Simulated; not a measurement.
Trial structure: [trisilylamine]+ (intended: bonds 9 H–Si, 3 N–Si), flat 2D drawing taken as the geometry.

```xyz
13

Si     1.5106     0.8728     0.0000
N     -0.0004     0.0004     0.0000
Si    -1.5114     0.8728     0.0000
Si    -0.0004    -1.7443     0.0000
H      2.7760     1.6033     0.0000
H      2.2438    -0.3971     0.0000
H      0.7800     2.1382     0.0000
H     -2.7768     1.6033     0.0000
H     -2.2419    -0.3926     0.0000
H     -0.7782     2.1426     0.0000
H     -0.0004    -3.2107     0.0000
H     -1.4615    -1.7443     0.0000
H      1.4606    -1.7443     0.0000
```
Charge +1, spin multiplicity 2.

Where does a relaxation with PBE0/def2-TZVP, unrestricted as run take it?

After 90 energy evaluations the energy has fallen by 181.2 kcal/mol and it ends as a complex of H7NSi3 + H2 (closest contact H11···H13 2.7 Å, total charge +1). Against the intended bonding: No longer counted as bonds: Si1–H6 (1.47 → 5.02 Å), Si4–H13 (1.46 → 4.15 Å). Newly counted as bonds: H6–H13 (1.56 → 0.75 Å). The end point (C1): very flat minimum (lowest mode 14 cm⁻¹; its symmetry is not resolved).

Final geometry:
```xyz
13

Si     0.9088     1.5631     0.1823
N     -0.4595     0.4077     0.1230
Si    -2.1162     1.1635     0.1541
Si    -0.2797    -1.2280     0.1051
H      2.1323     0.8071    -0.1801
H      3.5654    -2.6328    -0.5555
H      0.5514     2.6874    -0.7138
H     -2.3103     1.7887    -1.1685
H     -3.0455     0.0400     0.4004
H     -2.0854     2.1466     1.2551
H      1.0755    -1.7901     0.0009
H     -1.4676    -2.0825     0.2451
H      3.5308    -2.8706     0.1519
```

Another start of this set ends 23.4 kcal/mol lower at this level (the intended structure, bonds 9 H–Si, 3 N–Si; C3h). At the end point <S²> = 0.76. The run left the plane of its flat start without a push: numerical noise or an electronic solution of lower symmetry broke it. Which piece holds the charge and spin is not read from the run. Distances between the pieces and their soft modes are only loosely converged. Bonds are judged by distance (1.2 times the sum of covalent radii, 1.32 for bridging hydrogen, 1.5 where pieces are held stiffly; atoms across a flat four-ring of two O, N, S or halogen bridges, and doubly bridged s-block atoms, are not joined).
